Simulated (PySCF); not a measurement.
**Field gradients at the hydrogen positions**

Species: C₈H₁₃P.
Geometry (GFN2-xTB, Å), atoms numbered from 1 in this order:
```
atom  x, y, z in Å
C1     4.041   -1.202    0.850
C2     2.862   -0.732    0.463
P3     1.973    0.547    1.410
C4     0.663    0.727    0.437
C5    -0.423    0.982   -0.234
C6    -0.458    2.042   -1.302
C7    -1.704    0.195   -0.039
C8    -1.837   -0.322    1.390
C9    -1.749   -0.971   -1.031
H10    4.526   -0.845    1.744
H11    4.567   -1.960    0.292
H12    2.382   -1.096   -0.437
H13    0.523    2.493   -1.434
H14   -1.167    2.821   -1.020
H15   -0.782    1.615   -2.251
H16   -2.543    0.867   -0.252
H17   -1.020   -1.001    1.623
H18   -1.806    0.502    2.099
H19   -2.777   -0.855    1.514
H20   -0.926   -1.656   -0.839
H21   -2.685   -1.516   -0.928
H22   -1.671   -0.615   -2.057
```

Level: PBE0/pcSseg-1 (PySCF, non-relativistic); Q(2H) = 0.00286 b; rigid geometry, the same for H and D, with no vibrational averaging.

Task: Rank these positions by the coupling χzz of a deuteron there, largest first.
A. H11 (vinylic hydrogen)
B. H12 (vinylic hydrogen)
C. H16 (methine hydrogen)
D. H13 (methyl hydrogen)

Result: A (225 kHz), B (218 kHz), D (210 kHz), C (197 kHz).

Task: Tabulate Vzz, the asymmetry η and χzz = 234.96 MHz × Q × Vzz for every hydrogen position.

Result: 
```
atom  bonded to  bond length (Å)  Vzz (au)     η  χzz (kHz)
 H10         C1            1.078    0.3322  0.05        223
 H11         C1            1.079    0.3344  0.04        225
 H12         C2            1.083    0.3248  0.04        218
 H13         C6            1.087    0.3124  0.03        210
 H14         C6            1.090    0.3101  0.03        208
 H15         C6            1.089    0.3112  0.03        209
 H16         C7            1.096    0.2930  0.03        197
 H17         C8            1.088    0.3116  0.03        209
 H18         C8            1.088    0.3148  0.02        212
 H19         C8            1.088    0.3156  0.02        212
 H20         C9            1.088    0.3125  0.02        210
 H21         C9            1.088    0.3149  0.02        212
 H22         C9            1.088    0.3156  0.03        212
```

Task: How does χzz go with the bond length over the 13 C–H bonds?

Result: A straight-line fit has a slope of -14.7 kHz for each 0.01 Å, with a correlation coefficient of -0.99, over lengths from 1.078 to 1.096 Å. The longer bonds have the smaller couplings here.

The structure is a single GFN2-xTB conformer in the gas phase; no vibrational or solvent corrections. GFN2-xTB bond lengths can be off by several hundredths of an ångström, more for odd bonds, and the gradients follow them. With a basis this small, the couplings can be 20 % off.

Run time: the PBE0/pcSseg-1 NMR shielding run behind this (22 atoms in its input) needed 88 s on one thread of Intel Xeon Platinum 8488C, with a peak memory of 1.1 GiB. The host was shared, so the time is rough.
